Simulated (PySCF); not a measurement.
## Ionisation energy of Bh⁷⁹⁺ by level of theory

Bh⁷⁹⁺ [Ar] 3d10 → Bh⁸⁰⁺ [Ar] 3d9 [3d3/2^4 3d5/2^5, M_J = 5/2], as a difference of total energies. Calculation: PySCF 2.14, in an uncontracted even-tempered set (15 s from 32 bohr⁻², ratio 2.8; 13 p from 42 bohr⁻², ratio 2.8; 8 d from 42 bohr⁻², ratio 2.8; 3 f from 150 bohr⁻², ratio 3); the two-component X2C-1e Hamiltonian. Correlated levels: [Ne] frozen; the 60 highest virtual spinors dropped. "Screened" scales the spin-orbit matrix elements by Boettger's factors to mimic the two-electron term; Breit and QED terms are absent.

| method | ionisation energy (eV) |
| --- | --- |
| GHF (spin-free) | 11097.4 |
| GMP2 (spin-free) | 11098.8 |
| GHF (screened spin-orbit) | 10939.9 |
| GMP2 (screened spin-orbit) | 10941.3 |

Breit and QED terms and the two-electron picture change are absent.

The spin-free rows lack the spin-orbit shift.

For comparison: 10930 ± 140 eV (theoretical estimate listed by NIST; NIST Atomic Spectra Database, ionization energies).
